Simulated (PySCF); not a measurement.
Positional isomers: thieno[3,2-b]thiophene methoxy+silyl. Gas-phase values, no solvent. One relaxed conformer stands for each flexible species; it need not be the lowest. Strings in code marks are SMILES.

All values below come from PySCF 2.14.0 with B3LYP-D3(BJ)/def2-TZVP // PBE0-D3(BJ)/def2-SVP. B3LYP has the VWN-RPA correlation part, as in Gaussian. Excitations are Tamm–Dancoff values on a coarser integration grid. The basis has no diffuse functions, so Rydberg states are missing or too high.

| species | HOMO (eV) | S1 oscillator strength | S1–T1 gap (TDA) (eV) | LUMO (eV) | brightest of the four lowest singlets (TDA) (eV) |
|---|---|---|---|---|---|
| `s1ccc2c1c(OC)c(s2)[SiH3]` (C–O–C–C torsion 177°) | … | 0.257 | … | -1.24 | … |
| `s1c2c(sc(c2)OC)cc1[SiH3]` (C–O–C–S torsion 0°) | -5.63 | 0.569 | … | -1.00 | 4.53 |
| `s1cc(c2c1cc(s2)OC)[SiH3]` (C–O–C–S torsion 0°) | -5.61 | … | 1.32 | -0.82 | 4.65 |
| `O(c1csc2c([SiH3])csc12)C` (C–O–C–C torsion 0°) | -5.86 | … | 1.28 | -1.06 | 4.51 |
| `[SiH3]c1cc2scc(OC)c2s1` (C–O–C–C torsion 0°) | -5.86 | 0.209 | 1.29 | -1.24 | 4.96 |
| `COc1sc2ccsc2c1[SiH3]` (C–O–C–S torsion 1°) | -5.60 | 0.000 | … | -0.76 | 4.75 |

Question: Complete the blanks.

Answer: 
- `s1ccc2c1c(OC)c(s2)[SiH3]` (C–O–C–C torsion 177°), HOMO (eV): -5.71
- `s1ccc2c1c(OC)c(s2)[SiH3]` (C–O–C–C torsion 177°), S1–T1 gap (TDA) (eV): 1.39
- `s1ccc2c1c(OC)c(s2)[SiH3]` (C–O–C–C torsion 177°), brightest of the four lowest singlets (TDA) (eV): 4.31
- `s1c2c(sc(c2)OC)cc1[SiH3]` (C–O–C–S torsion 0°), S1–T1 gap (TDA) (eV): 1.53
- `s1cc(c2c1cc(s2)OC)[SiH3]` (C–O–C–S torsion 0°), S1 oscillator strength: 0.000
- `O(c1csc2c([SiH3])csc12)C` (C–O–C–C torsion 0°), S1 oscillator strength: 0.139
- `COc1sc2ccsc2c1[SiH3]` (C–O–C–S torsion 1°), S1–T1 gap (TDA) (eV): 1.38
